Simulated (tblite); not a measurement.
Species: C4H5GeS (doublet state).
Bonds: C1–C2 (triple), C2–C3, C3–Ge4, C3–C5, C5–S6 (double). Hydrogens: H7 on C1; H8, H9, H10 on Ge4; H11 on C5.
Bond orders are those of one Lewis drawing.

Computed with GFN2-xTB (tblite), gas phase: L-BFGS steps from a force-field or distance-geometry start until the largest atomic force falls under 0.01 eV/Å.

Step 3: E = -437.4628 eV
```
atom  x, y, z in Å  |  force x, y, z in eV/Å
C1      2.4774    0.5932   -0.3020   -3.034  -0.874   0.980
C2      1.3255    0.2611    0.0147    2.798   0.800  -0.797
C3      0.0767   -0.1518    0.3091   -1.188  -1.082  -0.957
Ge4    -1.3504    0.9547   -0.5084    0.310  -0.122  -0.106
C5     -0.2261   -1.6056    0.1103    2.412   4.742  -5.512
S6     -0.6515   -2.5942    1.1449   -2.135  -4.700   4.770
H7      3.4117    0.8894   -0.5793    1.187   0.383  -0.273
H8     -1.1007    2.3862   -0.1574   -0.061  -0.019  -0.058
H9     -2.7084    0.4851   -0.1039   -0.022   0.009   0.025
H10    -1.1653    0.7431   -2.0182   -0.178   0.167   0.421
H11    -0.0835   -1.9586   -1.0113   -0.089   0.696   1.507
```

Step 4: E = -437.9400 eV
```
atom  x, y, z in Å  |  force x, y, z in eV/Å
C1      2.4623    0.5883   -0.2985   -0.105   0.011   0.135
C2      1.3353    0.2592    0.0115    0.238   0.185  -0.129
C3      0.0608   -0.1630    0.3228    0.004  -0.121  -1.102
Ge4    -1.3416    0.9484   -0.5133   -0.097   0.119   0.073
C5     -0.1950   -1.5503    0.0400   -0.400  -1.077   0.797
S6     -0.6685   -2.6383    1.1894    0.080   0.466  -0.647
H7      3.4232    0.8934   -0.5831    0.086   0.022   0.055
H8     -1.1003    2.3921   -0.1553   -0.044  -0.154  -0.088
H9     -2.7146    0.4834   -0.1017    0.168   0.060  -0.043
H10    -1.1649    0.7424   -2.0228   -0.124   0.131   0.395
H11    -0.0912   -1.9529   -0.9903    0.192   0.358   0.554
```

Step 5: E = -437.9926 eV
```
atom  x, y, z in Å  |  force x, y, z in eV/Å
C1      2.4614    0.5888   -0.2964    0.513   0.194  -0.043
C2      1.3387    0.2626    0.0098   -0.366  -0.057  -0.014
C3      0.0617   -0.1649    0.3028   -0.014  -0.168  -0.959
Ge4    -1.3439    0.9509   -0.5115   -0.036   0.058   0.030
C5     -0.2004   -1.5637    0.0504   -0.110  -0.381   0.389
S6     -0.6695   -2.6353    1.1841   -0.111   0.004  -0.196
H7      3.4241    0.8935   -0.5821    0.027   0.009   0.085
H8     -1.1011    2.3887   -0.1571   -0.035  -0.087  -0.063
H9     -2.7111    0.4846   -0.1027    0.107   0.041  -0.017
H10    -1.1671    0.7447   -2.0156   -0.136   0.139   0.326
H11    -0.0873   -1.9473   -0.9831    0.160   0.249   0.461
```

Step 6: E = -438.0439 eV
```
atom  x, y, z in Å  |  force x, y, z in eV/Å
C1      2.4673    0.5925   -0.2930    0.191   0.094   0.031
C2      1.3394    0.2674    0.0055   -0.141  -0.102  -0.182
C3      0.0625   -0.1716    0.2526   -0.111  -0.149  -0.434
Ge4    -1.3482    0.9559   -0.5083    0.042  -0.047  -0.026
C5     -0.2086   -1.5841    0.0726    0.366   0.629  -0.564
S6     -0.6759   -2.6363    1.1777   -0.440  -0.710   0.631
H7      3.4266    0.8942   -0.5786    0.170   0.070   0.074
H8     -1.1030    2.3820   -0.1610   -0.003   0.058  -0.005
H9     -2.7037    0.4872   -0.1045   -0.030  -0.004   0.040
H10    -1.1734    0.7513   -1.9979   -0.156   0.148   0.124
H11    -0.0776   -1.9359   -0.9665    0.113   0.013   0.313
```

Problem. Estimate the geometry and energy of step 7. (The exact step hangs on the optimiser's Hessian estimate; all steps are aligned on step 6, rigid shifts and turns removed.)

Solution. E = -438.0635 eV, largest force 0.740 eV/Å
```
atom  x, y, z in Å  |  force x, y, z in eV/Å
C1      2.4692    0.5941   -0.2910    0.226   0.104   0.009
C2      1.3399    0.2679    0.0012   -0.155  -0.123  -0.217
C3      0.0614   -0.1749    0.2338   -0.043  -0.052  -0.238
Ge4    -1.3489    0.9566   -0.5078    0.009  -0.029  -0.008
C5     -0.2074   -1.5852    0.0739    0.251   0.445  -0.289
S6     -0.6821   -2.6426    1.1809   -0.353  -0.485   0.433
H7      3.4298    0.8954   -0.5767    0.127   0.060   0.098
H8     -1.1035    2.3812   -0.1620    0.008   0.078   0.010
H9     -2.7022    0.4878   -0.1044   -0.054  -0.014   0.053
H10    -1.1772    0.7551   -1.9917   -0.155   0.144   0.030
H11    -0.0735   -1.9327   -0.9575    0.138  -0.129   0.120
```

The energy changes by -0.0196 eV. The first-order estimate −F·Δx gives -0.0241 eV and the mean of the old and new forces, exact on a quadratic surface, -0.0196 eV. The step makes an angle of 54° with the force vector and moves no atom by more than 0.019 Å.

What follows is the cost of the whole relaxation. Hardware: one thread of an Arm Neoverse V2, no GPU (shared host). Cost: 0.56 s.
